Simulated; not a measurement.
The numbers below are computed, except where a source is named.
Correlation energies from several functionals, in hartree. Species: Rf2+ [Rn] 5f14 7s2; Gd3+ [Xe] 4f7; Ra2+ [Rn]; Hf4+ [Xe] 4f14. Level of theory: non-relativistic Kohn-Sham, exchange-only PBE, spin-polarised, spherical densities, point nucleus (a radial shooting solver on a logarithmic mesh with Libxc functionals). Every spin shell is full or empty, so the densities are truly spherical. Functionals are evaluated on that one density, not self-consistently.

| functional | Rf2+ | Gd3+ | Ra2+ | Hf4+ |
|---|---|---|---|---|
| PW92 | -11.118 | -6.1704 | -9.1235 | -7.1709 |
| PBE | -6.6907 | -3.5175 | -5.3929 | -4.1570 |
| PBEsol | -7.4465 | -3.9602 | -6.0292 | -4.6632 |
| LYP | -5.7068 | -3.2243 | -4.7177 | -3.7318 |
| P86 | -7.4916 | -3.9702 | -6.0600 | -4.6782 |
| AM05 | -10.535 | -5.7834 | -8.6105 | -6.7437 |
| OP (B88) | -5.6221 | -3.1508 | -4.6340 | -3.6650 |
| TPSS | -6.6883 | -3.5187 | -5.3905 | -4.1568 |
| revTPSS | -6.7357 | -3.5524 | -5.4341 | -4.1909 |
| r2SCAN | -6.7691 | -3.5607 | -5.4357 | -4.2196 |
| B95 | -8.3961 | -4.3596 | -6.7258 | -5.1855 |
| Tao-Mo | -6.5733 | -3.4229 | -5.2755 | -4.0609 |

Cost: 4 timed runs behind this took 0.37 to 0.49 s of wall time each, on one thread (processor not recorded).
